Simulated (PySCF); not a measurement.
Lowest empty level (eV) of eight halogen compounds: PBE beside PBE0, computed with PySCF for isolated molecules in the bases named; differences from unrounded values. The eight are the first of their class met in an unordered collection, after screening for sound electronic states; none was chosen by its value. Each molecule has one DFT geometry for both levels.

```tsv
molecule	basis	PBE0	PBE	difference
1-bromocyclobutene (C₄H₅Br), SMILES BrC1=CCC1	def2-TZVP	-0.07	…	…
C4H4ClF, SMILES C(=CF)=C(Cl)C	def2-TZVP	-0.73	-1.69	-0.96
C4H6F2, SMILES F[C@H]1C[C@@H](F)C1	def2-TZVP	1.04	0.18	-0.86
C4H6F2, SMILES C1C[C@H](F)[C@H]1F	def2-TZVP	1.14	0.22	-0.92
(E)-1-bromo-2-chloroprop-1-ene (C₃H₄BrCl), SMILES C(/Br)=C(\Cl)C	def2-TZVP	-0.50	…	…
C5H7F, SMILES C[C@@H]1C=C[C@@H]1F	def2-TZVP	-0.19	-1.24	-1.05
C4H3ClF2, SMILES CC(Cl)=C=C(F)F	def2-TZVP	-1.03	-1.97	-0.94
C4H4ClF, SMILES C=C/C=C(\F)Cl	def2-TZVP	-1.17	…	…
```

**Question.** What belongs in the gaps? (Estimate from the structure and the level; the computed values follow.)

**Answer.** 
- (E)-1-bromo-2-chloroprop-1-ene (C₃H₄BrCl), SMILES C(/Br)=C(\Cl)C, PBE: -1.44
- (E)-1-bromo-2-chloroprop-1-ene (C₃H₄BrCl), SMILES C(/Br)=C(\Cl)C, difference: -0.94
- C4H4ClF, SMILES C=C/C=C(\F)Cl, PBE: -2.04
- C4H4ClF, SMILES C=C/C=C(\F)Cl, difference: -0.87
- 1-bromocyclobutene (C₄H₅Br), SMILES BrC1=CCC1, PBE: -1.05
- 1-bromocyclobutene (C₄H₅Br), SMILES BrC1=CCC1, difference: -0.98

PBE lies below PBE0 in 8 and above it in 0 of the eight; the mean signed difference is -0.94 and the largest -1.05 eV.
